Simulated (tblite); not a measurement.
Question: What does the GFN2-xTB structure of `C=C([CH]CN)CC` [radical] look like in three dimensions? (Doublet state.)

Answer: 
```
atom  x, y, z in Å
C1    -0.289   -1.104    1.555
C2    -0.410   -0.569    0.299
C3     0.669   -0.173   -0.475
C4     2.105   -0.234   -0.063
N5     3.016    0.541   -0.890
C6    -1.794   -0.357   -0.272
C7    -2.265    1.072   -0.006
H8    -1.158   -1.393    2.118
H9     0.666   -1.256    2.021
H10    0.477    0.216   -1.467
H11    2.456   -1.276   -0.080
H12    2.217    0.121    0.968
H13    2.740    1.518   -0.888
H14    2.979    0.216   -1.851
H15   -2.494   -1.058    0.185
H16   -1.786   -0.540   -1.348
H17   -1.586    1.788   -0.465
H18   -2.292    1.267    1.064
H19   -3.261    1.230   -0.413
```

Any rigid rotation of these coordinates is as good. Atoms count from 1 in this order. C1 (carbon bonded to C and 2 H) is planar (angles 122.1°, 120.9° and 117.0°, sum 360.0°, 0.00 Å off the plane of its three neighbours). Of the pairs four or more bonds apart, C4···H9 is among the closest relative to their van der Waals radii: 2.73 Å, 94 % of the sum of Bondi's values. C2 (carbon bonded to 3 C) is planar (angles 123.7°, 118.8° and 117.5°, sum 360.0°, 0.01 Å off the plane of its three neighbours). N5 (nitrogen bonded to C and 2 H) is pyramidal (angles 110.2°, 109.9° and 107.5°, sum 327.6°, 0.38 Å off the plane of its three neighbours).

Bonds between heavy atoms (Å): C1=C2 1.371, C2–C3 1.386, C3–C4 1.495, C4–N5 1.454, C2–C6 1.512, C6–C7 1.528.

The geometry is computed with GFN2-xTB (gas phase). This method treats the open shell by occupation alone, without spin polarisation.

Point group: C1 (no symmetry element, even within 0.4 Å). Its lowest GFN2-xTB frequency is 7 cm⁻¹, too small to tell a flat minimum from a shallow saddle. Torsions: C1–C2–C3–C4 -1°, C2–C3–C4–N5 -165°, C3–C4–N5–H 59° and -60°, C1–C2–C6–C7 95°.

Time: 0.95 s. Hardware: one thread of an Intel Xeon Platinum 8259CL at 2.50 GHz, shared host with 96 logical CPUs at a one-minute load of 27. These figures are those of the optimisation.

One conformer stands for the species.
